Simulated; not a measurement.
Polarisabilities and homonuclear dispersion coefficients (atomic units). All-electron calculation, scalar-relativistic Kohn-Sham, LDA (Slater exchange, VWN5 correlation), spin-polarised, spherical densities, finite nucleus; open shells are filled with parallel spins first (spin-orbit coupling, left out, can overturn this in heavy ions); Fermi nuclear charge, rms radius of each element as measured or else 0.836 A^(1/3) + 0.57 fm. Program: a radial shooting solver on a logarithmic mesh with Libxc functionals. Response by self-consistent Sternheimer equations with the Hartree and adiabatic LDA kernel, the relativistic mass of each level held fixed and spin-orbit coupling left out. For heavy and open-shell atoms this level of theory can miss by tens of per cent. "Uncoupled" leaves out the induced potential. Quadrupole and octupole values are given only where no p, d or f shell is open.

| species | configuration | alpha1 (bohr^3) | alpha1, uncoupled | C6 | recommended alpha1 |
|---|---|---|---|---|---|
| Ge | [Ar] 3d10 4s2 4p2 | 44.32 | 61.77 | 380.6 | 40 +/- 1 |
| Lu | [Xe] 4f14 5d1 6s2 | 133.8 | 279.6 | 1552 | 137 +/- 7 |
| Br+ | [Ar] 3d10 4s2 4p4 | 12.57 | 19.45 | 78.18 | - |
| Nd | [Xe] 4f4 6s2 | 188.8 | 416.9 | 3126 | 208 +/- 20 |
| Eu2+ | [Xe] 4f7 | 9.696 | 21.66 | 53.94 | - |
| Cm3+ | [Rn] 5f7 | 8.448 | 18.06 | 61.10 | - |
| Cf+ | [Rn] 5f10 7s1 | 49.05 | 84.36 | 437.9 | - |

Recommended values: Schwerdtfeger and Nagle, table of static dipole polarisabilities (2023 update), measured or computed.

Cost: 7 timed runs behind this took 0.86 to 2.2 s of wall time each (median 1.6 s), on one thread (processor not recorded).
